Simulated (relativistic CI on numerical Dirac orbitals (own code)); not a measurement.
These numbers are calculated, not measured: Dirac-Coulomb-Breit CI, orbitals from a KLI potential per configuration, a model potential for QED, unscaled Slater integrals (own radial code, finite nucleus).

The strongest absorption lines from the ground level of an ion, among the configurations computed and to levels below about 24900 eV (vacuum wavelength in nm, gf): 0.05595 (0.23), 0.07076 (0.18), 0.07078 (0.22), 0.07170 (1), 0.07477 (0.11), 0.07507 (0.39), 0.33486 (0.48), 0.33491 (0.25).

Question: Which ion is it?
A. Ra⁸⁵⁺
B. Ra⁸³⁺
C. Ra⁸¹⁺
D. W⁶⁹⁺

Answer: B. Ra⁸³⁺ has 5 electrons and the ground level 2s2.2p 2P°_1/2; the strongest line goes to 2s2.3d 2D_3/2. The pattern of lines fixes the number of electrons, and along that sequence the line energies rise steadily with the charge (about as its square where n changes within one kind of shell, about linearly where n is kept but much faster in heavy ions where fine structure, which grows about as Z⁴, sets the gap, and irregularly where shells cross), which fixes Z. Configurations outside the model, such as inner-shell arrays, can give stronger lines. At this charge energies of transitions that change n are usually good to better than 1 %, and those within a shell (Δn = 0) to a few per cent.

LS names give the leading component of a level, which can be under half, so a name can repeat, a term be missing and a line seem to break the LS rules.

The calculation behind this took 0.39 s of wall time on one thread (processor not recorded).
